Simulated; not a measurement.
Reactions of `N[BH][Al]1[CH2][O]1`.

Gas-phase electronic energies from the program, PBE0-D4/def2-TZVP geometries. CCSD(T)/CBS is the MP2 limit (def2-TZVPP, def2-QZVPP) plus CCSD(T) − MP2 in def2-TZVPP, frozen cores. This one scheme is used for every species, atoms too. Functionals use def2-TZVPP. B3LYP here is the variant with VWN-RPA as its local correlation; programs differ in this. Open shells (•) are unrestricted, without spin–orbit coupling. Spin–orbit coupling would lower the free atoms: a little for Al, B, C, O. def2 core potentials past Kr. For Te outer-core shells are correlated without core-valence functions, so the limit isn't a true one: a few kJ/mol of doubt a bond, and 10 to 20 or more in all where bonds break to atoms. One conformer a species, not always the lowest.

| reaction | B3LYP-D4 (eV) | r2SCAN-D4 (eV) |
| --- | --- | --- |
| `N[BH][Al]1[CH2][O]1` + CH₃OH → `C[O][Al]1[CH2][O]1` + `BN` | -1.41 | -1.37 |
| `N[BH][Al]1[CH2][O]1` + H–F → `[F][Al]1[CH2][O]1` + `BN` | -1.87 | -1.85 |
| `N[BH][Al]1[CH2][O]1` + NH₃ → `[NH2][Al]1[CH2][O]1` + `BN` | -0.98 | -0.96 |
| `N[BH][Al]1[CH2][O]1` + H₂Te → `[TeH][Al]1[CH2][O]1` + `BN` | -1.29 | -1.33 |
| `N[BH][Al]1[CH2][O]1` → Al• + B• + C• + 5 H• + N• + O• | 37.61 | 37.75 |
| `N[BH][Al]1[CH2][O]1` + HCl → `[Cl][Al]1[CH2][O]1` + `BN` | -1.69 | -1.71 |
| `N[BH][Al]1[CH2][O]1` + SiH₄ → `[SiH3][Al]1[CH2][O]1` + `BN` | -0.30 | -0.32 |

Give the CCSD(T)/CBS values in the same order. (Best estimate.)

The program gave: -1.39, -1.85, -0.98, -1.38, 37.44, -1.71, -0.31 eV.

Largest T1 diagnostic: 0.018, for Al•.

Wall times of runs on species here (2 to 10 atoms): PBE0-D4/def2-TZVPP single point (14 runs), 0.15 to 4.6 s each on 2 to 4 threads; PBE0-D4/def2-TZVP vibrational analysis (13 runs), 1.2 s to 3.8 min each on 2 threads. They ran on various AMD EPYC, Arm Neoverse and Intel Xeon processors (where recorded). Some hosts were shared, so the times are rough. The program was a development build.
